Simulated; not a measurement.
Cd+, 47 electrons, occupied as [Kr] 4d9 5s1 4f1 (not the ground configuration). Calculated with a radial shooting solver on a logarithmic mesh with Libxc functionals: Dirac Kohn-Sham, PBE, spin-unpolarised, spherical densities, point nucleus; open shells are shared between the two j in proportion to 2j + 1.

Spin-orbit splittings of the eigenvalues, e(l+1/2) - e(l-1/2), with zeta = 2 splitting/(2l+1) and mean radii in bohr:

shell  occ.  splitting (eV)   zeta (eV)  <r> j=l-1/2  <r> j=l+1/2
2p        6           192.5       128.3       0.1112       0.1164
3p        6           34.38       22.92       0.3494       0.3604
3d       10           6.986       2.794       0.3326       0.3361
4p        6           5.898       3.932       0.9332       0.9630
4d        9          0.7590      0.3036        1.206        1.221
4f        1      0.00006578  0.00001879        8.476        8.476
5p        0          0.5225      0.3484        2.892        2.983
5d        0         0.03333     0.01333        5.176        5.217

Run time: the run behind this took 0.18 s (wall time) on one thread (processor not recorded).
